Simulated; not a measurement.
Computed with an electronic-structure code on PBE0-D4/def2-TZVP structures; ΔE is electronic, products minus reactants. CBS: MP2 limit from def2 TZ/QZ plus the TZ coupled-cluster correction, frozen cores. This one scheme is used for every species. For Se outer-core shells are correlated without core-valence functions, which leaves a few kJ/mol of doubt a bond. Scalar relativity is left out up to krypton. Each species was taken in one conformer, which may not be the lowest.

Reaction (formal exchange of groups at the Se–C bond): `OC[SeH]` + `FC1O[SiH2]1` → `FC1([SeH])O[SiH2]1` + CH₃OH

```json
{"level": "HF/def2-TZVPP", "ΔE (eV)": "0.12"}
{"level": "SCS-MP2/def2-TZVPP", "ΔE (eV)": "0.05"}
{"level": "CCSD(T)/def2-TZVPP", "ΔE (eV)": "0.06"}
{"level": "HF/CBS(def2)", "ΔE (eV)": "0.12"}
```

(1) What does CCSD(T)/CBS give? (Best estimate.)

Largest T1 diagnostic among the species: 0.015.

Answers

(1) Computed: +0.05 eV. The listed levels differ from it by 0.07, 0.00, 0.01, 0.07 eV.

In def2-TZVPP, CCSD(T) changes the Hartree–Fock value by −0.06 eV (the triples alone add −0.01 eV) and MP2 changes it by −0.09 eV. The D4 term adds −0.05 eV with B3LYP and −0.03 eV with PBE0; it sums over pairs of atoms, weighted by their polarisabilities, and B3LYP, whose exchange is more repulsive, gets the larger term.

B3LYP here is the variant with VWN-RPA as its local correlation; programs differ in this.

CCSD(T)/CBS has its own doubt, a few kJ/mol and more with outer-core shells, so smaller differences from it don't rank the levels.

Wall-clock times of runs on species here (6 to 8 atoms): PBE0-D4/def2-TZVPP single point (4 runs), 1.2 to 3.3 s each on 2 to 4 threads; PBE0-D4/def2-TZVP relaxation (4 runs), 6 to 43 s each on 2 to 4 threads; CCSD(T)/def2-TZVPP single point (4 runs), 6.5 s to 2.8 min each on 2 to 4 threads; PBE0-D4/def2-TZVP vibrational analysis (3 runs), 29 to 78 s each on 2 threads. They ran on Arm Neoverse V1 or Arm Neoverse V2 (where recorded). Some hosts were shared, and the program was a development build.
